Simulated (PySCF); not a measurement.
# C₆ coefficients of unlike pairs at M06

Calculated with PySCF 2.14 from the dipole response of each species, C₆(A,B) = (3/π) ∫ α_A(iu) α_B(iu) du, in atomic units, from isotropic polarisabilities. For ions this is the dispersion term alone; charge-induced terms of lower order in 1/R come first.

```csv
species,configuration,basis,relativity,α (bohr³),C₆ (like pair)
Mg²⁺,[Ne] (1S),aug-cc-pCVTZ-DK (8s7p5d3f),spin-free X2C,0.4371,0.4915
Pb,[Xe] 4f14 5d10 6s2 6p2 (3P),def2-TZVPPD with the def2 core potential (60 electrons) (7s5p4d2f),core potential,70.96,799.9
Pt²⁺,[Xe] 4f14 5d8 (3F),"aug-cc-pVTZ-PP with one added diffuse shell each of s, p, d, f, g type with ECP60MDF (7s7p6d4f3g)",core potential,9.500,61.19
Rn,[Rn] (1S),aug-cc-pV5Z-PP with ECP60MDF (8s8p6d4f3g2h),core potential,37.43,460.9
```

Estimate C₆ for Rn with Pb.

The integral gives 584.8. The combination rule 2 C_A C_B / (C_A α_B/α_A + C_B α_A/α_B) gives 569.1 and the geometric mean 607.2.

No spin-orbit coupling is included, so Pb, close to jj coupling, stand for model states.

The other pairs:

```json
{"pair": "Rn, Mg²⁺", "C₆": "10.44"}
{"pair": "Pt²⁺, Mg²⁺", "C₆": "4.714"}
{"pair": "Pb, Mg²⁺", "C₆": "11.60"}
{"pair": "Rn, Pt²⁺", "C₆": "158.8"}
{"pair": "Pt²⁺, Pb", "C₆": "188.4"}
```
